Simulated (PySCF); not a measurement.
One of the candidates below gave these computed data.

All candidates are C5H7F3O.

* Polarisability: 63.4 au [B3LYP/def2-SVPD]
* UV, strongest line: among the 8 lowest singlet transitions: S7 at 9.02 eV (138 nm, f = 0.030) [TDDFT B3LYP/def2-SVPD]
* Triplet: lowest triplet excitation (Tamm–Dancoff): 7.82 eV [TDA B3LYP/def2-SVPD]
* Dipole: 1.27 D [B3LYP/def2-SVPD]
* Rotational structure: rotational constants A, B, C: 2.666, 1.181, 1.009 GHz [GFN2-xTB]
* UV, first state: lowest singlet excitation: 7.95 eV (156 nm, f = 0.012) [TDDFT B3LYP/def2-SVPD]

The electronic properties come from PySCF, for the isolated species, density fitting. Levels stand in brackets. The structure is a single GFN2-xTB conformer in the gas phase; no vibrational or solvent corrections.

Task: Which candidate is it?
A. `FC(F)[C@@H]1CO[C@H](F)C1`
B. `C=C(CO)C(F)(F)CF`
C. `FC[C@@]1(F)C[C@@H](F)CO1`

Result: C. It is `FC[C@@]1(F)C[C@@H](F)CO1`. Numbering: `[F:1][CH2:2][C@@:3]1([F:4])[CH2:5][C@@H:6]([F:7])[CH2:8][O:9]1`. Its formula, C5H7F3O, gives 1 degree of unsaturation: 1 ring and 0 π bonds in the structure found. The optimised geometry has point group C1 and is an asymmetric top.

The others, at the same levels:
- `C=C(CO)C(F)(F)CF` fails: its computed lowest singlet excitation is 6.17 eV (201 nm, f = 0.008) (against 7.95 eV), lowest triplet excitation (Tamm–Dancoff) is 4.44 eV (against 7.82 eV) and strongest line among the 8 lowest singlet transitions is S4 at 7.22 eV (172 nm, f = 0.205) (against S7 at 9.02 eV).
- `FC(F)[C@@H]1CO[C@H](F)C1` fails: its computed lowest singlet excitation is 7.66 eV (162 nm, f = 0.001) (against 7.95 eV), lowest triplet excitation (Tamm–Dancoff) is 7.55 eV (against 7.82 eV) and dipole moment is 2.44 D (against 1.27 D).

Each candidate is one conformer, not necessarily the lowest. The conformers computed, where there is a choice (atom-mapped SMILES and torsion angles):
- `[CH2:1]=[C:2]([CH2:3][OH:4])[C:5]([F:6])([F:7])[CH2:8][F:9]`: C1–C2–C3–O4 112°, C1–C2–C5–F6 22°, C2–C5–C8–F9 -178°, H–O4–C3–C2 180°

The conformers of `FC[C@@]1(F)C[C@@H](F)CO1` and `FC(F)[C@@H]1CO[C@H](F)C1` aren't listed.

Run times: 3 timed runs behind this (TDDFT B3LYP/def2-SVPD; inputs of 16 atoms) took 36 s to 1.9 min of wall time each, on one thread of Arm Neoverse N1 or Intel Xeon 6975P-C. The hosts were shared, so the times are rough.
